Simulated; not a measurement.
Task: The table gives one normalised radial function P(r) = r R(r) of No70+ in [Ar] 3d10 4s2 4p2 (r in bohr). Method: scalar-relativistic Kohn-Sham, BLYP, spin-polarised, spherical densities, finite nucleus; open shells are filled with parallel spins first (spin-orbit coupling, left out, can overturn this in heavy ions); Fermi nuclear charge, rms radius 5.9 fm (estimated from 0.836 A^(1/3) + 0.57 fm); computed with a radial shooting solver on a logarithmic mesh with Libxc functionals.

r	P
0.0007009	0.0115
0.0007903	0.0139
0.000891	0.0167
0.0009966	0.0199
0.001124	0.0240
0.001267	0.0289
0.001417	0.0344
0.001598	0.0414
0.001802	0.0498
0.002031	0.0598
0.002272	0.0710
0.002562	0.0851
0.002888	0.1020
0.00323	0.1206
0.003642	0.1440
0.004107	0.1717
0.00463	0.2041
0.005179	0.2393
0.005839	0.2828
0.006584	0.3328
0.007364	0.3858
0.008303	0.4495
0.009362	0.5204
0.01056	0.5978
0.01181	0.6750
0.01331	0.7610
0.01501	0.8473
0.01679	0.9242
0.01893	0.9971
0.02134	1.0527
0.02406	1.0819
0.02691	1.0760
0.03035	1.0238
0.03421	0.9139
0.03827	0.7518
0.04315	0.5107
0.04865	0.2029
0.05485	-0.1585
0.06135	-0.5222
0.06917	-0.9043
0.07799	-1.2303
0.08724	-1.4342
0.09836	-1.4928
0.1109	-1.3443
0.125	-0.9717
0.1399	-0.4397
0.1577	0.2679
0.1778	1.0178
0.1989	1.6466
0.2242	2.1315
0.2528	2.3417
0.285	2.2581
0.3188	1.9600
0.3595	1.5026
0.4053	1.0195
0.4533	0.6317
0.5111	0.3308
0.5763	0.1492
0.6498	0.0570
0.7268	0.0195
0.8195	0.0050

Which n and l does it have? It may be an empty orbital.

Result: n = 4, l = 1: the number of nodes gives n - l - 1 = 2, the rise at small r (about r^(l+1), flatter next to the nucleus through relativity) gives l, and the extent must fit the shell. The curve is that of 4p down; the table hardly tells the two spins apart. 4p down (empty): eigenvalue -5297.0 eV, 2 radial nodes at r = 0.0521, 0.151 bohr, <r> = 0.260 bohr, 90 % of the charge inside 0.371 bohr.

Timing: the run behind this needed 0.24 s of wall time on one thread (processor not recorded).
